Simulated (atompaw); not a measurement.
Scattering properties, PAW (atompaw) potential for Ar (Z = 18)

atompaw 4.2.0.5 input, output lines left out:

```
Ar 18
GGA-PBE scalarrelativistic loggrid 1500 logderivrange -4 5 226
3 3 0 0 0 0
0 0 0
c
c
v
c
v
2
1.50 1.30 1.35 1.00
y
0.45
n
y
2.8
n
y
0.15
n
custom rrkj vanderbiltortho sinc
3 0 troulliermartins
1.20
1.20
1.35
1.35
1.50
```

The phase is arctan(r·u′/u) with u = r·R(r), unwrapped; energies in Ry, scanned from -4 to 5 Ry. A pole is an energy at which the radial function vanishes at the test radius. The pseudo phase is shifted by a multiple of π to meet the all-electron one at the reference energy, and phase errors are pseudo minus all-electron; the curves can meet again beyond the range given. Levels narrower than the energy grid can be missing from the lists of poles.

| channel | radius (bohr) | reference energy (Ry) | poles, all-electron | poles, pseudo | unbroken range about the reference energy with phases within 0.05 rad | phase error 1 Ry above the reference energy (rad) |
| --- | --- | --- | --- | --- | --- | --- |
| s | 1.51 | -1.79 | 2.03 | 2.03 | the whole range | -0.000 |
| p | 1.51 | -0.75 | 3.46 | 3.46 | the whole range | -0.000 |
| d | 1.51 | 0.15 | 4.72 | none | below 4.6 | +0.018 |

Phases in the p channel:

```csv
E (Ry),all-electron,pseudo
-4.00,1.107,1.107
-3.76,1.080,1.080
-3.52,1.049,1.049
-3.28,1.013,1.013
-3.04,0.969,0.969
-2.80,0.917,0.917
-2.56,0.853,0.852
-2.32,0.773,0.772
-2.08,0.672,0.671
-1.84,0.543,0.543
-1.60,0.380,0.379
-1.36,0.177,0.177
-1.12,-0.058,-0.058
-0.88,-0.305,-0.305
-0.64,-0.537,-0.537
-0.40,-0.735,-0.735
-0.16,-0.895,-0.895
0.08,-1.020,-1.020
0.32,-1.119,-1.119
0.56,-1.198,-1.198
0.80,-1.261,-1.261
1.04,-1.313,-1.313
1.28,-1.357,-1.357
1.52,-1.394,-1.394
1.76,-1.426,-1.426
2.00,-1.454,-1.454
2.24,-1.478,-1.478
2.48,-1.500,-1.500
2.72,-1.520,-1.520
2.96,-1.538,-1.538
3.20,-1.554,-1.554
3.44,-1.570,-1.570
3.68,-1.584,-1.584
3.92,-1.598,-1.598
4.16,-1.611,-1.611
4.40,-1.623,-1.623
4.64,-1.635,-1.635
4.88,-1.647,-1.647
```

Cost: the atompaw run behind this took 1.7 s of wall time on one thread (processor not recorded).
